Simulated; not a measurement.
Reactions of `CBC(F)=CO`.

Program: an electronic-structure code. Geometries: PBE0-D4/def2-TZVP. ΔE: electronic, gas phase. CBS: MP2 limit from def2 TZ/QZ plus the TZ coupled-cluster correction, frozen cores. This one scheme is used for every species, atoms too. Double bonds are as drawn, so ΔE can hold a change between cis and trans. No spin–orbit coupling; open shells (•) take unrestricted orbitals. Spin–orbit coupling would lower the free atoms: a little for B, C, F, O. def2 core potentials past Kr. For I, Sb, Se outer-core shells are correlated without core-valence functions, so the limit isn't a true one: a few kJ/mol of doubt a bond, and 10 to 20 or more in all where bonds break to atoms. Scalar relativity is left out up to krypton. One conformer a species, not always the lowest.

```tsv
reaction	MP2/CBS(def2) (kJ/mol)	CCSD(T)/CBS(def2) (kJ/mol)
`CB/C(F)=C\O` + `OCO` → `CBOCO` + `O/C=C\F`	-116	-116
`CB/C(F)=C\O` → B• + 3 C• + F• + 6 H• + O•	4940	4826
`CB/C(F)=C\O` + NH₃ → `N/C(F)=C\O` + `BC`	73	71
`CB/C(F)=C\O` + `NC=[Se]` → `CBNC=[Se]` + `O/C=C\F`	-96	-96
`CB/C(F)=C\O` + H₂ → `C=C(F)BC` + H₂O	-97	-97
`CB/C(F)=C\O` + stibine → `C[BH][SbH2]` + `O/C=C\F`	7	11
`CB/C(F)=C\O` + H₂ → `BC` + `O/C=C\F`	15	10
`CB/C(F)=C\O` + `O[SiH2]I` → `CB[SiH](O)I` + `O/C=C\F`	37	34
`CB/C(F)=C\O` + HCl → `O/C=C(/F)Cl` + `BC`	99	101
`CB/C(F)=C\O` → `CB(O)/C=C/F`	-226	-220
```

Largest T1 diagnostic: 0.017, for `CBNC=[Se]`.

Wall-clock times of runs on species here (2 to 12 atoms): PBE0-D4/def2-TZVP relaxation (19 runs), 0.15 s to 1.9 min each; PBE0-D4/def2-TZVP vibrational analysis (15 runs), 0.15 s to 7.5 min each. They ran on 2 to 4 threads of various AMD EPYC, Arm Neoverse and Intel Xeon processors (where recorded). Some hosts were shared, and the program was a development build.
